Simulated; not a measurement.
Results of a calculation; reference values are marked as such.
Dispersion coefficients C6 (hartree bohr^6) between ground-configuration atoms and ions, from the Casimir-Polder integral (3/pi) of alpha_A(iw) alpha_B(iw). Code: a radial shooting solver on a logarithmic mesh with Libxc functionals. Model: scalar-relativistic Kohn-Sham, LDA (Slater exchange, Perdew-Wang correlation), spin-polarised, spherical densities, finite nucleus; open shells are filled with parallel spins first (spin-orbit coupling, left out, can overturn this in heavy ions); Fermi nuclear charge, rms radius of each element as measured or else 0.836 A^(1/3) + 0.57 fm. Response by self-consistent Sternheimer equations with the Hartree and adiabatic LDA kernel, the relativistic mass of each level held fixed and spin-orbit coupling left out. For heavy and open-shell atoms this level of theory can miss by tens of per cent.

\begin{tabular}{lrrrrrrr}
C6 & V2+ & Dy+ & Sn3+ & Nd+ & Kr3+ & Bh & Hs \\ \hline
V2+ & 15.10 &  &  &  &  &  &  \\
Dy+ & 73.14 & 513.1 &  &  &  &  &  \\
Sn3+ & 22.90 & 116.7 & 35.00 &  &  &  &  \\
Nd+ & 86.59 & 627.9 & 138.7 & 771.5 &  &  &  \\
Kr3+ & 17.86 & 84.39 & 26.99 & 99.69 & 21.27 &  &  \\
Bh & 92.89 & 563.3 & 145.5 & 678.7 & 109.0 & 663.9 &  \\
Hs & 87.78 & 517.6 & 136.9 & 622.3 & 103.2 & 616.9 & 574.5 \\
\end{tabular}

Static polarisabilities (bohr^3): V2+ ([Ar] 3d3) 5.007, Dy+ ([Xe] 4f10 6s1) 63.16, Sn3+ ([Kr] 4d10 5s1) 8.583, Nd+ ([Xe] 4f4 6s1) 83.98, Kr3+ ([Ar] 3d10 4s2 4p3) 5.380, Bh ([Rn] 5f14 6d5 7s2) 51.93, Hs ([Rn] 5f14 6d6 7s2) 45.79. The combination rule 2 Ca Cb / ((alpha_b/alpha_a) Ca + (alpha_a/alpha_b) Cb) gives 109.8 for Dy+-Sn3+, against 116.7 from the integral.

Time and hardware: 7 timed runs behind this took 1.4 to 5.7 s of wall time each (median 2.9 s), on one thread (processor not recorded).
